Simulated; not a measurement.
A set of 12 reactions (ligand exchange), with CCSD(T)/CBS values in kJ/mol:

```json
{"reaction": "`O=C([SiH3])CBr` + `CBN` → `CBN[SiH3]` + `O=CCBr`", "ΔE": "-53.0"}
{"reaction": "`C/C=[CH]\\[GaH2]` + `C[SiH2]O` → `C[SiH2][O][GaH2]` + `C=CC`", "ΔE": "-85.7"}
{"reaction": "`[SiH3][SiH2]B1C[SiH2]1` + HCl → `ClB1C[SiH2]1` + `[SiH3][SiH3]`", "ΔE": "-71.8"}
{"reaction": "`[SiH3][C]1([SiH3])[AlH][SiH2]1` + `C#CS` → `C#CS[SiH3]` + `[SiH3][CH]1[AlH][SiH2]1`", "ΔE": "-18.2"}
{"reaction": "`C[O][SbH][CH3]` + CH₃SH → `C[S][SbH][CH3]` + CH₃OH", "ΔE": "-46.7"}
{"reaction": "`NCO[SiH2]N` + HCl → `NCO[SiH2]Cl` + NH₃", "ΔE": "-49.9"}
{"reaction": "`N[SiH2]C[SiH3]` + `[OH][SbH2]` → `[SiH3][O][SbH2]` + `C[SiH2]N`", "ΔE": "-94.3"}
{"reaction": "`CC(Cl)[SiH2]Cl` + `BN` → `BN[SiH2]Cl` + `CCCl`", "ΔE": "-54.0"}
{"reaction": "`CO[B](F)[GaH2]` + `O[SiH3]` → `COB(F)O[SiH3]` + `[GaH3]`", "ΔE": "-139.7"}
{"reaction": "`C[Si](C)(C)P` + `Cl[Si](Cl)(Cl)[SeH]` → `C[Si](C)(C)[Se][Si](Cl)(Cl)Cl` + PH₃", "ΔE": "-68.4"}
{"reaction": "`N[SiH2]C[SiH3]` + `OC[SiH2]O` → `OC[SiH2]O[SiH3]` + `C[SiH2]N`", "ΔE": "-105.2"}
{"reaction": "`CC(F)([SiH3])Cl` + `[OH][Ga]([Cl])[Cl]` → `[SiH3][O][Ga]([Cl])[Cl]` + `CC(F)Cl`", "ΔE": "-120.3"}
```

Isolated molecules relaxed with PBE0-D4/def2-TZVP; ΔE leaves out vibrations. CCSD(T)/CBS adds triple-zeta CCSD(T) − MP2 to the extrapolated MP2 energy (def2 sets, frozen cores). This one scheme is used for every species. DFT in def2-TZVPP. B3LYP here is the variant with VWN-RPA as its local correlation; programs differ in this. Elements past krypton have def2 core potentials. For Br, Ga, Sb, Se outer-core shells are correlated without core-valence functions, which leaves a few kJ/mol of doubt a bond. Scalar relativity is left out up to krypton. One conformer a species, not always the lowest. Close contacts that the SMILES don't draw, and that count in the energies: H···Al 1.88 Å in `[SiH3][C]1([SiH3])[AlH][SiH2]1`; H···Al 1.90 Å in `[SiH3][CH]1[AlH][SiH2]1`.

Task: Give the mean, mean absolute and largest difference (level minus CCSD(T)/CBS, kJ/mol) for: PBE-D4, PBE0-D4, B3LYP-D4, ωB97X-V, ωB97M-V, r2SCAN, PBE0, B3LYP, HF/def2-TZVPP, SCS-MP2/def2-TZVPP, CCSD(T)/def2-TZVPP, SCS-MP2/def2-QZVPP, HF/CBS(def2), CCSD/CBS(def2). (Estimate.)

Result: the program gave:
```
             level   mean  mean absolute  largest
            PBE-D4    7.3            9.3     17.8
           PBE0-D4    2.7            4.8     10.2
          B3LYP-D4   -1.9            2.6     -5.7
           ωB97X-V   -0.8            2.7     -9.4
           ωB97M-V   -0.6            2.3     -7.5
            r2SCAN    0.1            4.2      9.6
              PBE0    2.7            5.8     15.1
             B3LYP   -2.0            6.0     17.3
     HF/def2-TZVPP  -15.8           18.6    -34.2
SCS-MP2/def2-TZVPP   -4.3            5.3     -9.3
CCSD(T)/def2-TZVPP   -0.4            2.0     -4.4
SCS-MP2/def2-QZVPP   -4.3            4.8     -8.3
      HF/CBS(def2)  -16.4           19.9    -36.2
    CCSD/CBS(def2)   -2.1            2.7     -5.1
```

The largest T1 diagnostic in the set is 0.015, for `[SiH3][SiH2]B1C[SiH2]1` (customary mark 0.02).

CCSD(T)/CBS is a level of theory with its own doubt, and the functionals carry their triple-zeta basis error, so these figures describe this set and don't rank the functionals.

Wall-clock times of runs on species here (2 to 18 atoms): PBE-D4/def2-TZVPP single point (45 runs), 0.25 to 81 s each on 2 to 4 threads, plus one NVIDIA H100 GPU for one of the runs; B3LYP-D4/def2-TZVPP single point (45 runs), 0.25 to 14 s each on 2 to 4 threads, plus one NVIDIA H100 GPU for one of the runs; B97M-V/def2-TZVPP single point (43 runs), 0.7 to 19 s each on 2 to 4 threads, plus one NVIDIA H100 GPU for one of the runs; CCSD(T)/def2-QZVPP single point (9 runs), 0.95 s to 2.2 min each on 2 to 4 threads, plus one NVIDIA H100 GPU for one of the runs; PBE0-D4/def2-TZVP relaxation (45 runs), 0.65 s to 3.1 min each on 2 to 4 threads, plus one NVIDIA H100 GPU for one of the runs; PBE0-D4/def2-TZVP vibrational analysis (42 runs), 1.5 s to 5.7 min each on 2 to 4 threads. They ran on various AMD EPYC, Arm Neoverse and Intel Xeon processors (where recorded). Some hosts and some GPUs were shared, so the times are rough. The program was a development build.
